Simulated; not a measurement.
A set of 12 reactions (substitution), with CCSD(T)/CBS values in kJ/mol:

```json
{"reaction": "`CCC(=O)O` + `CN[SiH]([SiH3])Cl` → `CN(C)[SiH]([SiH3])Cl` + `CC(=O)O`", "ΔE": "27.1"}
{"reaction": "`OC(O)I` + `N#CO` → `N#COC(O)O` + HI", "ΔE": "-16.3"}
{"reaction": "`CNC1C=N1` + `C=N` → `C=NC1C=N1` + CH₃NH₂", "ΔE": "-5.6"}
{"reaction": "`F[CH](F)[GeH2][SiH3]` + HCl → `FC(F)Cl` + `[SiH3][GeH3]`", "ΔE": "18.9"}
{"reaction": "`OC[CH2][GaH2]` + `OBS` → `OBSCO` + `[CH3][GaH2]`", "ΔE": "28.3"}
{"reaction": "`O=CO[SiH2]F` + `COCCO` → `COCCOC=O` + `O[SiH2]F`", "ΔE": "-21.3"}
{"reaction": "`NCNCN` + `CCN` → `CCNCN` + `NCN`", "ΔE": "1.5"}
{"reaction": "`OC[CH2][GaH2]` + NH₃ → `NCCO` + `[GaH3]`", "ΔE": "92.6"}
{"reaction": "`CC(C)C(C)C` + `BO` → `BOC(C)C` + `CCC`", "ΔE": "26.6"}
{"reaction": "`C[S][Zn][NH2]` + `[Cl][Hf]([Cl])([Cl])[SeH]` → `C[Se][Hf]([Cl])([Cl])[Cl]` + `[NH2][Zn][SH]`", "ΔE": "-22.0"}
{"reaction": "`C#CC(=C)C` + HCl → `C=C(C)Cl` + `C#C`", "ΔE": "43.5"}
{"reaction": "`BC(=O)CO` + `CB(O)S` → `CB(O)SCO` + `BC=O`", "ΔE": "57.4"}
```

Computed with an electronic-structure code on PBE0-D4/def2-TZVP structures; ΔE is electronic, products minus reactants. CCSD(T)/CBS adds triple-zeta CCSD(T) − MP2 to the extrapolated MP2 energy (def2 sets, frozen cores). This one scheme is used for every species. DFT in def2-TZVPP. B3LYP here is the variant with VWN-RPA as its local correlation; programs differ in this. Elements past krypton have def2 core potentials. For Ga, Ge, Hf, I, Se outer-core shells are correlated without core-valence functions, which leaves a few kJ/mol of doubt a bond. Scalar relativity is left out up to krypton. Each species was taken in one conformer, which may not be the lowest. Close contacts that the SMILES don't draw, and that count in the energies: Ga···O 2.21 Å in `OC[CH2][GaH2]`; O···B 1.73 Å in `BC(=O)CO`.

Give the mean, mean absolute and largest difference (level minus CCSD(T)/CBS, kJ/mol) for: PBE-D4, r2SCAN-D4, PBE0-D4, B3LYP-D4, ωB97X-V, B2PLYP, PBE, PBE0, SCS-MP2/def2-TZVPP, CCSD/def2-TZVPP, CCSD(T)/def2-TZVPP, HF/CBS(def2), MP2/CBS(def2), CCSD/CBS(def2). (An estimate is asked.)

The calculation gave: 
```json
{"level": "PBE-D4", "mean": "-3.0", "mean absolute": "4.5", "largest": "-10.4"}
{"level": "r2SCAN-D4", "mean": "-2.9", "mean absolute": "4.4", "largest": "-9.9"}
{"level": "PBE0-D4", "mean": "-1.7", "mean absolute": "4.6", "largest": "-10.2"}
{"level": "B3LYP-D4", "mean": "-3.4", "mean absolute": "4.8", "largest": "-12.9"}
{"level": "ωB97X-V", "mean": "-2.7", "mean absolute": "4.8", "largest": "-13.5"}
{"level": "B2PLYP", "mean": "-2.8", "mean absolute": "4.2", "largest": "-13.4"}
{"level": "PBE", "mean": "-3.5", "mean absolute": "5.6", "largest": "-16.2"}
{"level": "PBE0", "mean": "-2.1", "mean absolute": "6.2", "largest": "-13.2"}
{"level": "SCS-MP2/def2-TZVPP", "mean": "-0.6", "mean absolute": "2.2", "largest": "-4.4"}
{"level": "CCSD/def2-TZVPP", "mean": "-0.1", "mean absolute": "3.5", "largest": "-11.1"}
{"level": "CCSD(T)/def2-TZVPP", "mean": "-0.3", "mean absolute": "2.7", "largest": "-9.6"}
{"level": "HF/CBS(def2)", "mean": "-5.7", "mean absolute": "11.5", "largest": "-34.5"}
{"level": "MP2/CBS(def2)", "mean": "1.0", "mean absolute": "3.1", "largest": "7.9"}
{"level": "CCSD/CBS(def2)", "mean": "0.2", "mean absolute": "1.6", "largest": "-4.1"}
```

The largest T1 diagnostic in the set is 0.021, for `BC=O` (customary mark 0.02).

CCSD(T)/CBS is a level of theory with its own doubt, and the functionals carry their triple-zeta basis error, so these figures describe this set and don't rank the functionals.

Wall-clock times of runs on species here (2 to 20 atoms): PBE0-D4/def2-TZVPP single point (46 runs), 0.2 to 67 s each on 2 to 8 threads, plus one NVIDIA H100 GPU for 3 of the runs; PBE-D4/def2-TZVPP single point (46 runs), 0.25 to 33 s each on 2 to 8 threads, plus one NVIDIA H100 GPU for 3 of the runs; r2SCAN-D4/def2-TZVPP single point (46 runs), 0.6 to 60 s each on 2 to 8 threads, plus one NVIDIA H100 GPU for 3 of the runs; wB97X-V/def2-TZVPP single point (46 runs), 0.6 s to 2.6 min each on 2 to 8 threads, plus one NVIDIA H100 GPU for 3 of the runs; CCSD(T)/def2-TZVPP single point (44 runs), 0.25 s to 15 min each on 2 to 8 threads, plus one NVIDIA H100 GPU for 7 of the runs; PBE0-D4/def2-TZVP vibrational analysis (37 runs), 1.5 s to 9.1 min each on 2 to 8 threads. They ran on various AMD EPYC, Arm Neoverse and Intel Xeon processors (where recorded). Some hosts and some GPUs were shared, and the program was a development build.
